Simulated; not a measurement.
Program: an electronic-structure code. Geometries: PBE0-D4/def2-TZVP. ΔE: electronic, gas phase. CCSD(T)/CBS adds triple-zeta CCSD(T) − MP2 to the extrapolated MP2 energy (def2 sets, frozen cores). Functionals use def2-TZVPP. B3LYP here is the variant with VWN-RPA as its local correlation; programs differ in this. For Br outer-core shells are correlated without core-valence functions, which leaves a few kJ/mol of doubt a bond. Scalar relativity is left out up to krypton. One conformer a species, not always the lowest. Close contacts that the SMILES don't draw, and that count in the energies: Zn···O 2.23 Å in `OC[O][Zn][Br]`.

`C[S][Zn][Br]` + `OCO[SiH2]O` → `OC[O][Zn][Br]` + `CS[SiH2]O`  (redistribution)

`C[S][Zn][Br]`:

```xyz
7

C     1.005    0.640   -0.259
S    -0.766    1.080   -0.252
Zn   -1.689   -0.773    0.348
Br   -2.661   -2.690    0.971
H     1.352    0.348    0.731
H     1.223   -0.147   -0.979
H     1.536    1.542   -0.561
```

`OCO[SiH2]O`:

Z-matrix (Å, degrees):
```
C
O 1 1.396
O 1 1.400 2 112.3
H 1 1.095 2 111.0 3 117.7
H 1 1.095 2 107.0 3 -122.6
Si 2 1.652 1 121.0 3 -61.7
H 3 0.962 1 108.1 2 -67.2
O 6 1.638 2 113.5 1 73.7
H 6 1.474 2 106.5 1 -169.6
H 6 1.489 2 106.9 1 -48.3
H 8 0.960 6 115.4 2 -61.2
```

`OC[O][Zn][Br]`:

```xyz
8

O     0.460    0.706   -0.508
C     0.822   -0.653   -0.113
O    -0.313   -1.232    0.349
Zn   -1.537    0.135    0.306
Br   -3.346    1.433    0.509
H     1.093    1.352   -0.183
H     1.209   -1.155   -1.009
H     1.613   -0.587    0.650
```

`CS[SiH2]O`:

Cartesian coordinates in Å:
```
C -0.939 0.678 -1.258
S -0.960 0.892 0.547
Si 0.839 -0.110 1.047
O 0.820 -1.717 0.690
H -0.937 -0.378 -1.527
H -0.073 1.174 -1.696
H -1.847 1.141 -1.643
H 1.002 0.145 2.501
H 1.976 0.415 0.256
H 0.118 -2.239 1.083
```

Question: Is it downhill or uphill in electronic energy at CCSD(T)/CBS, and by how much? (An estimate is asked.)

Answer: The calculation gave: Uphill: ΔE = +70.2 kJ/mol.

Question: What do these levels give: PBE-D4, B3LYP-D4, ωB97M-V, PBE, r2SCAN, MP2/def2-TZVPP, SCS-MP2/def2-TZVPP, CCSD/def2-TZVPP, CCSD(T)/def2-TZVPP, HF/def2-QZVPP, SCS-MP2/def2-QZVPP, CCSD/CBS(def2)? (Estimate.)

Answer: the program gave: PBE-D4 67.4, B3LYP-D4 78.0, ωB97M-V 74.2, PBE 68.9, r2SCAN 69.2, MP2/def2-TZVPP 71.4, SCS-MP2/def2-TZVPP 72.2, CCSD/def2-TZVPP 71.8, CCSD(T)/def2-TZVPP 68.9, HF/def2-QZVPP 85.0, SCS-MP2/def2-QZVPP 72.4, CCSD/CBS(def2) 73.1 kJ/mol.

Largest T1 diagnostic among the species: 0.013.

From PBE to PBE0 (25 % exact exchange), in def2-TZVPP and without D4, ΔE moves by +3.4 kJ/mol. In def2-TZVPP, CCSD(T) changes the Hartree–Fock value by −17.3 kJ/mol (the triples alone add −2.9 kJ/mol) and MP2 changes it by −14.7 kJ/mol.

Wall-clock times of runs on species here (7 to 11 atoms): PBE-D4/def2-TZVPP single point (4 runs), 1.4 to 3.9 s each; B3LYP-D4/def2-TZVPP single point (4 runs), 3.1 to 8.5 s each; wB97M-V/def2-TZVPP single point (4 runs), 6.5 to 20 s each; MP2/def2-QZVPP single point (2 runs), 29 s each; PBE0-D4/def2-TZVP relaxation (4 runs), 27 s to 2.1 min each; PBE0-D4/def2-TZVP vibrational analysis (3 runs), 73 s to 3.6 min each. They ran on 2 to 4 threads of Arm Neoverse V1 or Intel Xeon Platinum 8581C. The hosts were shared with other jobs. The program was a development build.
